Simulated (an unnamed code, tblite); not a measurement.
Cost and result up the ladder for Ag(CO)(CN) (AgC₂NO) (5 atoms). Charge 0, multiplicity 1. Geometry: PBE0-D4/def2-SVP.

```xyz
5

Ag    0.002    0.004    0.002
C     1.675    0.207    1.144
O     2.600    0.317    1.775
C    -1.661   -0.204   -1.134
N    -2.617   -0.324   -1.787
```

The unnamed code on 2 threads of AMD EPYC 9R45 on a shared host; xTB runs through tblite. Times are rough, summed over both states, and most runs start from the orbitals of an earlier one. PBE0-D4/def2-TZVP serves as the yardstick here, not as an exact answer. The other state is a doublet.

In the def2 sets Ag takes a core potential; there is no spin–orbit coupling. The xTB rows come from tblite.

Raw xTB energies of ions are shifted by several eV.

| level | functions | wall time |
| --- | --- | --- |
| GFN1-xTB | 25 | – |
| GFN2-xTB | 25 | – |
| PBE-D4/def2-TZVP | 164 | 2.8 s |
| r2SCAN-D4/def2-TZVP (with forces) | 164 | 5.5 s |
| PBE0-D4/def2-TZVP | 164 | 6.6 s |

(1) Estimate what each level gives for the vertical IE (eV).

Answers

(1) 
| level | vertical IE (eV) | difference from PBE0-D4/def2-TZVP (eV) |
| --- | --- | --- |
| GFN1-xTB | 14.30 | 3.73 |
| GFN2-xTB | 13.96 | 3.40 |
| PBE-D4/def2-TZVP | 10.27 | -0.29 |
| r2SCAN-D4/def2-TZVP (with forces) | 10.37 | -0.19 |
| PBE0-D4/def2-TZVP | 10.56 | 0.00 |
